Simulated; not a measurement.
Cm20+, 76 electrons, occupied as [Xe] 4f14 5d8 (the NIST ground configuration).

Calculated with a radial shooting solver on a logarithmic mesh with Libxc functionals: non-relativistic Kohn-Sham, LDA (Slater exchange, Perdew-Wang correlation), spin-unpolarised, spherical densities, point nucleus; relativity is left out, which matters for an element this heavy.

Energy parts (eV):
| part | energy |
|---|---|
| total | -768897.02 |
| kinetic | 768714.99 |
| electron-nucleus | -1791160.44 |
| Hartree | 265489.40 |
| exchange-correlation | -11940.97 |

Orbitals (lengths in bohr, moments of r in powers of bohr; <r^-3> diverges for s and p1/2):
| orbital | occ. | eigenvalue (eV) | <1/r> | <r^-3> | <r> |
|---|---|---|---|---|---|
| 1s | 2 | -110117.2 | 95.40 | - | 0.01575 |
| 2s | 2 | -19625.03 | 22.66 | - | 0.06582 |
| 2p | 6 | -19033.14 | 22.72 | 32130 | 0.05546 |
| 3s | 2 | -5335.164 | 8.961 | - | 0.1633 |
| 3p | 6 | -5042.259 | 8.931 | 7346 | 0.1546 |
| 3d | 10 | -4493.402 | 8.888 | 1343 | 0.1337 |
| 4s | 2 | -1685.132 | 4.103 | - | 0.3451 |
| 4p | 6 | -1547.728 | 4.032 | 1949 | 0.3435 |
| 4d | 10 | -1290.634 | 3.892 | 330.2 | 0.3375 |
| 4f | 14 | -933.1879 | 3.679 | 87.57 | 0.3198 |
| 5s | 2 | -673.8315 | 2.013 | - | 0.6790 |
| 5p | 6 | -616.6621 | 1.942 | 542.8 | 0.6977 |
| 5d | 8 | -513.8439 | 1.794 | 83.67 | 0.7398 |
| 6s | 0 | -355.9829 | 1.132 | - | 1.195 |
| 6p | 0 | -330.8354 | 1.090 | 201.8 | 1.239 |

The highest occupied level is 5d at -513.84 eV. The density falls to 0.001 e/bohr^3 at r = 1.76 bohr. Summed over all electrons, <r^2> = 13.71 bohr^2, which gives a Langevin (diamagnetic) susceptibility term of -10.9 x 10^-6 cm^3/mol.

Timing: the run behind this took 0.12 s (wall time) on one thread (processor not recorded).
